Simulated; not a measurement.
Species: Mg4+. Configuration: [He] 2s2 2p4. All-electron calculation, non-relativistic Kohn-Sham, r2SCAN, spin-polarised, spherical densities, point nucleus; open shells are filled with parallel spins first; meta-GGA in the generalised Kohn-Sham scheme. Program: a radial shooting solver on a logarithmic mesh with Libxc functionals.

X-ray form factor f0, the Fourier transform of the density (f0(0) = 8):

| sin(theta)/lambda (1/angstrom) | f0 (electrons) |
|---|---|
| 0.05 | 7.948 |
| 0.1 | 7.794 |
| 0.15 | 7.547 |
| 0.2 | 7.221 |
| 0.25 | 6.834 |
| 0.3 | 6.404 |
| 0.4 | 5.487 |
| 0.5 | 4.596 |
| 0.6 | 3.811 |
| 0.8 | 2.666 |
| 1 | 2.012 |
| 1.25 | 1.602 |
| 1.5 | 1.392 |
| 2 | 1.126 |

The calculation behind this needed 0.08 s of wall time on one thread (processor not recorded).
